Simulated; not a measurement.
`BNC(C)C` and `CC(C)CS` differ in one atom or group.

PBE0-D4/def2-TZVP geometries, multiplicity 1. Each molecule was computed in one conformer, which needn't be the lowest.

```tsv
property	`BNC(C)C`
size of the dipole moment (PBE/def2-TZVPP) / D	2.24
HOMO–LUMO gap (PBE/def2-TZVPP) / eV	5.90
LUMO energy (PBE0/def2-TZVPP) / eV	0.27
HOMO–LUMO gap (B3LYP/def2-TZVPP) / eV	7.63
LUMO energy (B3LYP/def2-TZVPP) / eV	0.03
size of the dipole moment (ωB97M-V/def2-TZVPP) / D	2.09
```

Problem. What does the change do to each property? (Estimate.)

Solution. The calculation gave: 
| property | `CC(C)CS` | shift |
| --- | --- | --- |
| size of the dipole moment (PBE/def2-TZVPP) / D | 1.59 | -0.65 |
| HOMO–LUMO gap (PBE/def2-TZVPP) / eV | 5.14 | -0.76 |
| LUMO energy (PBE0/def2-TZVPP) / eV | 0.54 | 0.27 |
| HOMO–LUMO gap (B3LYP/def2-TZVPP) / eV | 6.75 | -0.88 |
| LUMO energy (B3LYP/def2-TZVPP) / eV | 0.25 | 0.22 |
| size of the dipole moment (ωB97M-V/def2-TZVPP) / D | 1.57 | -0.52 |

With PBE0 the HOMO rises by 1.08 eV and the LUMO rises by 0.27 eV, so the gap narrows by about 0.81 eV. PBE moves the HOMO by 1.06 eV and ωB97M-V by 1.18 eV. Dipoles are sizes alone; their direction can turn.

B3LYP here is the variant with VWN-RPA as its local correlation; programs differ in this.

Positive LUMOs are unbound, so they and the gaps depend on the basis.

Wall-clock times of runs on species here (15 atoms): B97M-V/def2-TZVPP single point, 8.5 s; PBE0-D4/def2-TZVP vibrational analysis, 2.9 min. They ran on 4 threads of Arm Neoverse V2. The hosts were shared, so the times are rough. The program was a development build.
